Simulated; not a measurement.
The same substitution along the group F, Cl, I.

Calculated with an electronic-structure code (gas phase, PBE0-D4/def2-TZVP geometries, no zero-point term in ΔE). CBS: MP2 limit from def2 TZ/QZ plus the TZ coupled-cluster correction, frozen cores. This one scheme is used for every species. DFT in def2-TZVPP. Elements past krypton have def2 core potentials. For I, Te outer-core shells are correlated without core-valence functions, which leaves a few kJ/mol of doubt a bond. Each species was taken in one conformer, which may not be the lowest.

| reaction | ωB97M-V (kJ/mol) | B2PLYP (kJ/mol) | CCSD(T)/CBS(def2) (kJ/mol) |
| --- | --- | --- | --- |
| `FC[TeH]` + `C=N` → `C=NC[TeH]` + H–F | -39 | -42 | -53 |
| `ClC[TeH]` + `C=N` → `C=NC[TeH]` + HCl | -25 | -28 | -27 |
| `[TeH]CI` + `C=N` → `C=NC[TeH]` + HI | -5 | -5 | 2 |

Largest T1 diagnostic: 0.012, for `C=NC[TeH]`.

Wall-clock times of runs on species here: CCSD(T)/def2-TZVPP single point (8 runs), 0.25 s to 2.1 min each. They ran on 2 to 4 threads of various AMD EPYC, Arm Neoverse and Intel Xeon processors (where recorded). Some shared hosts; development build.
